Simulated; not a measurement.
The multiplicity was assumed; other spin states weren't computed. The geometry has Oh symmetry (within 0.05 Å) and had no frequency check at the DFT level, so a distortion to lower symmetry isn't ruled out.

Species: (FGeO1.5)8 cube (charge 0, multiplicity 1).

All values below come from PBE-D3(BJ)/def2-SVP. No frequencies were computed at this level.

Input:
```yaml
crystal:
  periodic: [false, false, false]
  atoms:
    - { symbol: Ge, position_ang: [2.287736, -0.000008, 1.61765] }
    - { symbol: Ge, position_ang: [0.00002, 2.287732, 1.617658] }
    - { symbol: Ge, position_ang: [-2.287725, 0.000016, 1.617664] }
    - { symbol: Ge, position_ang: [-0.000004, -2.287726, 1.617664] }
    - { symbol: Ge, position_ang: [2.287726, -0.000016, -1.617666] }
    - { symbol: Ge, position_ang: [0.000004, 2.287726, -1.617662] }
    - { symbol: Ge, position_ang: [-2.287737, 0.000008, -1.617653] }
    - { symbol: Ge, position_ang: [-0.00002, -2.287731, -1.617656] }
    - { symbol: O, position_ang: [1.416192, 1.416173, 2.002752] }
    - { symbol: O, position_ang: [1.416177, -1.416179, 2.002755] }
    - { symbol: O, position_ang: [2.832388, -0.000015, -0.00001] }
    - { symbol: O, position_ang: [-1.416162, 1.416187, 2.00276] }
    - { symbol: O, position_ang: [0.000015, 2.832385, -0.000004] }
    - { symbol: O, position_ang: [-1.416176, -1.416164, 2.002764] }
    - { symbol: O, position_ang: [-2.832388, 0.000015, 0.000009] }
    - { symbol: O, position_ang: [-0.000015, -2.832385, 0.000005] }
    - { symbol: O, position_ang: [1.416176, 1.416164, -2.002764] }
    - { symbol: O, position_ang: [1.416161, -1.416187, -2.00276] }
    - { symbol: O, position_ang: [-1.416176, 1.41618, -2.002755] }
    - { symbol: O, position_ang: [-1.416191, -1.416173, -2.002752] }
    - { symbol: F, position_ang: [3.65794, -0.000014, 2.586549] }
    - { symbol: F, position_ang: [0.000028, 3.657933, 2.586559] }
    - { symbol: F, position_ang: [-3.657921, 0.000024, 2.586573] }
    - { symbol: F, position_ang: [-0.00001, -3.657923, 2.586571] }
    - { symbol: F, position_ang: [3.65792, -0.000024, -2.586577] }
    - { symbol: F, position_ang: [0.00001, 3.657924, -2.586567] }
    - { symbol: F, position_ang: [-3.657939, 0.000014, -2.586553] }
    - { symbol: F, position_ang: [-0.000028, -3.657934, -2.586555] }
basis:
  gaussian: { orbitals: def2-svp }
hamiltonian:
  xc: pbe
  dispersion: d3bj
relax:
  max_steps: 150
  f_tol: 0.02
scf:
  lower_state_search: "off"
```

Output:

```
Functional definition: PBE
these checks for a lower state are left out or cut short: stability, starts, cluster_reference, orbital_swaps, neighbouring_geometries, increment
5708 factors; their error is unknown
mean field evaluation 1: about -498192.8502 eV, gradient 2.1e2 eV
mean field evaluation 2: about -497997.8542 eV, gradient 4.0e2 eV
mean field evaluation 4: about -498262.2756 eV, gradient 1.2e1 eV
mean field evaluation 8: about -498262.5937 eV, gradient 3.9e-1 eV
mean field evaluation 16: about -498262.2126 eV, gradient 3.6e-4 eV
mean field -498262.21264299 eV, -18310.7985803721 hartree, gradient 2.1e-6 eV, S^2 0.000000; 0 other end points of the search recorded, 0 dependent functions left out
reference -498262.21270934 eV, -18310.7985828104 hartree; 212, 212 occupied and 324, 324 virtual orbitals, 5708 factors
relax step   1: F+E_penalty+E_count = -498263.63812583 eV  Δ(F+E_penalty+E_count) = +0.000e0 eV  max|allowed force component| = 1.279e0 eV/Å  Δτ_max = 0.0000 Å  (20 SCF iters, accepted)
these checks for a lower state are left out or cut short: stability, starts, cluster_reference, orbital_swaps, neighbouring_geometries, increment
5708 factors; their error is unknown
mean field -498263.28779679 eV, -18310.8380915452 hartree, gradient 1.0e-6 eV, S^2 0.000000; 0 other end points of the search recorded, 0 dependent functions left out
reference -498263.28786378 eV, -18310.8380940072 hartree; 212, 212 occupied and 324, 324 virtual orbitals, 5708 factors
relax step   2: F+E_penalty+E_count = -498264.66475310 eV  Δ(F+E_penalty+E_count) = -1.027e0 eV  max|allowed force component| = 5.231e-1 eV/Å  Δτ_max = 0.0752 Å  (21 SCF iters, accepted)
these checks for a lower state are left out or cut short: stability, starts, cluster_reference, orbital_swaps, neighbouring_geometries, increment
5708 factors; their error is unknown
mean field evaluation 32: about -498263.7930 eV, gradient 9.3e0 eV
mean field -498263.53544639 eV, -18310.8471925004 hartree, gradient 2.4e-6 eV, S^2 0.000000; 0 other end points of the search recorded, 0 dependent functions left out
reference -498263.53551368 eV, -18310.8471949730 hartree; 212, 212 occupied and 324, 324 virtual orbitals, 5708 factors
relax step   3: F+E_penalty+E_count = -498264.88197105 eV  Δ(F+E_penalty+E_count) = -2.172e-1 eV  max|allowed force component| = 1.453e-1 eV/Å  Δτ_max = 0.0473 Å  (20 SCF iters, accepted)
these checks for a lower state are left out or cut short: stability, starts, cluster_reference, orbital_swaps, neighbouring_geometries, increment
5708 factors; their error is unknown
mean field -498263.55113614 eV, -18310.8477690879 hartree, gradient 8.9e-7 eV, S^2 0.000000; 0 other end points of the search recorded, 0 dependent functions left out
reference -498263.55120324 eV, -18310.8477715538 hartree; 212, 212 occupied and 324, 324 virtual orbitals, 5708 factors
relax step   4: F+E_penalty+E_count = -498264.89594598 eV  Δ(F+E_penalty+E_count) = -1.397e-2 eV  max|allowed force component| = 1.132e-1 eV/Å  Δτ_max = 0.0159 Å  (22 SCF iters, accepted)
these checks for a lower state are left out or cut short: stability, starts, cluster_reference, orbital_swaps, neighbouring_geometries, increment
5708 factors; their error is unknown
mean field -498263.55406932 eV, -18310.8478768805 hartree, gradient 2.5e-6 eV, S^2 0.000000; 0 other end points of the search recorded, 0 dependent functions left out
reference -498263.55413652 eV, -18310.8478793498 hartree; 212, 212 occupied and 324, 324 virtual orbitals, 5708 factors
relax step   5: F+E_penalty+E_count = -498264.89729809 eV  Δ(F+E_penalty+E_count) = -1.352e-3 eV  max|allowed force component| = 3.459e-2 eV/Å  Δτ_max = 0.0030 Å  (22 SCF iters, accepted)
these checks for a lower state are left out or cut short: stability, starts, cluster_reference, orbital_swaps, neighbouring_geometries, increment
5708 factors; their error is unknown
mean field -498263.55385230 eV, -18310.8478689048 hartree, gradient 2.0e-6 eV, S^2 0.000000; 0 other end points of the search recorded, 0 dependent functions left out
reference -498263.55391947 eV, -18310.8478713734 hartree; 212, 212 occupied and 324, 324 virtual orbitals, 5708 factors
relax step   6: F+E_penalty+E_count = -498264.89750421 eV  Δ(F+E_penalty+E_count) = -2.061e-4 eV  max|allowed force component| = 2.217e-4 eV/Å  Δτ_max = 0.0009 Å  (14 SCF iters, accepted)
Total energy: -498264.89757139 eV, -18310.8972496706 hartree
Atom 0 at     2.352569    -0.000008     1.663493 Å, force    -0.000012    -0.000000    -0.000009 eV/Å
Atom 1 at     0.000018     2.352567     1.663499 Å, force     0.000000    -0.000013    -0.000009 eV/Å
Atom 2 at    -2.352558     0.000016     1.663510 Å, force     0.000012     0.000000    -0.000009 eV/Å
Atom 3 at    -0.000007    -2.352561     1.663506 Å, force     0.000000     0.000013    -0.000009 eV/Å
Atom 4 at     2.352559    -0.000016    -1.663511 Å, force    -0.000012    -0.000000     0.000009 eV/Å
Atom 5 at     0.000006     2.352561    -1.663505 Å, force    -0.000000    -0.000013     0.000009 eV/Å
Atom 6 at    -2.352570     0.000008    -1.663495 Å, force     0.000012     0.000000     0.000009 eV/Å
Atom 7 at    -0.000018    -2.352566    -1.663498 Å, force    -0.000000     0.000013     0.000009 eV/Å
Atom 8 at     1.461351     1.461332     2.066611 Å, force     0.000111     0.000112     0.000157 eV/Å
Atom 9 at     1.461336    -1.461339     2.066615 Å, force     0.000111    -0.000112     0.000157 eV/Å
Atom 10 at     2.922703    -0.000016    -0.000010 Å, force     0.000222    -0.000000    -0.000001 eV/Å
Atom 11 at    -1.461321     1.461347     2.066621 Å, force    -0.000112     0.000111     0.000157 eV/Å
Atom 12 at     0.000015     2.922703    -0.000005 Å, force     0.000000     0.000222    -0.000000 eV/Å
Atom 13 at    -1.461336    -1.461324     2.066625 Å, force    -0.000112    -0.000111     0.000157 eV/Å
Atom 14 at    -2.922703     0.000016     0.000010 Å, force    -0.000222     0.000000     0.000001 eV/Å
Atom 15 at    -0.000015    -2.922703     0.000005 Å, force    -0.000000    -0.000222     0.000000 eV/Å
Atom 16 at     1.461336     1.461324    -2.066625 Å, force     0.000112     0.000111    -0.000157 eV/Å
Atom 17 at     1.461320    -1.461347    -2.066621 Å, force     0.000112    -0.000111    -0.000157 eV/Å
Atom 18 at    -1.461335     1.461340    -2.066615 Å, force    -0.000111     0.000112    -0.000157 eV/Å
Atom 19 at    -1.461350    -1.461332    -2.066611 Å, force    -0.000111    -0.000112    -0.000157 eV/Å
Atom 20 at     3.756643    -0.000014     2.656345 Å, force     0.000171     0.000000     0.000121 eV/Å
Atom 21 at     0.000029     3.756638     2.656354 Å, force     0.000000     0.000171     0.000121 eV/Å
Atom 22 at    -3.756624     0.000025     2.656371 Å, force    -0.000171    -0.000000     0.000121 eV/Å
Atom 23 at    -0.000010    -3.756628     2.656366 Å, force     0.000000    -0.000171     0.000121 eV/Å
Atom 24 at     3.756624    -0.000025    -2.656373 Å, force     0.000171     0.000000    -0.000121 eV/Å
Atom 25 at     0.000010     3.756628    -2.656364 Å, force    -0.000000     0.000171    -0.000121 eV/Å
Atom 26 at    -3.756642     0.000014    -2.656347 Å, force    -0.000171    -0.000000    -0.000121 eV/Å
Atom 27 at    -0.000029    -3.756638    -2.656352 Å, force    -0.000000    -0.000171    -0.000121 eV/Å
Dipole moment:     0.000000    -0.000000     0.000000 e Å
Checks for a lower state left out: stability, starts, cluster_reference, orbital_swaps, neighbouring_geometries, increment
```

Cost: around 5 core-minutes (rough).
